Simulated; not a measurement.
Reactions of C3H6FNSi (`C[Si](C)(F)C#N`).

Program: an electronic-structure code. Geometries: PBE0-D4/def2-TZVP. ΔE: electronic, gas phase. CBS: MP2 limit from def2 TZ/QZ plus the TZ coupled-cluster correction, frozen cores. This one scheme is used for every species. DFT in def2-TZVPP. Triplets are unrestricted, without spin–orbit coupling. For Br, Ge outer-core shells are correlated without core-valence functions, which leaves a few kJ/mol of doubt a bond. Scalar relativity is left out up to krypton. Each species was taken in one conformer, which may not be the lowest.

| reaction | ωB97M-V (kcal/mol) | MP2/CBS(def2) (kcal/mol) |
| --- | --- | --- |
| `C[Si](C)(F)C#N` + HBr → `C[Si](C)(F)Br` + `C#N` | -14.3 | -16.0 |
| `C[Si](C)(F)C#N` → `C[SiH](F)C#N` + `[CH2]` (triplet) | 119.0 | 121.1 |
| `C[Si](C)(F)C#N` + `CB(O)S` → `COB(C)S` + `C[SiH](F)C#N` | 25.6 | 26.5 |
| `C[Si](C)(F)C#N` + H–F → `C[Si](C)(F)F` + `C#N` | -27.3 | -25.7 |
| `C[Si](C)(F)C#N` + `[SH][GeH3]` → `C[S][GeH3]` + `C[SiH](F)C#N` | 17.5 | 16.3 |
| `C[Si](C)(F)C#N` + H₂ → `C[SiH](F)C#N` + CH₄ | -2.2 | -1.5 |
| `C[Si](C)(F)C#N` + H–F → `C[Si](F)(F)C#N` + CH₄ | -34.5 | -33.5 |
| `C[Si](C)(F)C#N` → acetonitrile + `C[Si]F` | 60.6 | 67.0 |

**Question.** Give the CCSD(T)/CBS values in the same order. (Best estimate.)

**Answer.** The program gave: -14.8, 117.7, 25.2, -26.5, 16.5, -2.5, -33.8, 62.7 kcal/mol.

Largest T1 diagnostic: 0.014, for `C#N`.

Wall times of runs on species here (2 to 12 atoms): PBE0-D4/def2-TZVPP single point (17 runs), 0.05 to 6 s each; PBE0-D4/def2-TZVP vibrational analysis (16 runs), 0.15 s to 3.7 min each. They ran on 2 to 4 threads of various AMD EPYC, Arm Neoverse and Intel Xeon processors (where recorded). Some hosts were shared, so the times are rough. The program was a development build.
